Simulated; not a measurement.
Results at the PBE0-D4/def2-TZVP geometry: size of the dipole moment (PBE/def2-TZVPP) 1.96 D; LUMO energy (ωB97M-V/def2-TZVPP) 2.13 eV; LUMO energy (PBE/def2-TZVPP) -0.31 eV.

Each molecule was computed in one conformer, which needn't be the lowest.

(1) Which molecule gave them?
A. `[SiH3]C#CCBr`
B. `[OH][GeH]([SiH3])[SH]`
C. `CC(N)([SiH3])S`
D. `OC#CO`

## Answers

(1) D. The others give `[SiH3]C#CCBr`: 1.45, 0.82, -2.16; `CC(N)([SiH3])S`: 1.01, 1.69, -0.92; `[OH][GeH]([SiH3])[SH]`: 0.33, 1.50, -1.15.

Wall-clock time of a run on species here: PBE0-D4/def2-TZVP vibrational analysis, 43 s. It ran on 2 threads of Arm Neoverse V1. Shared host; development build.
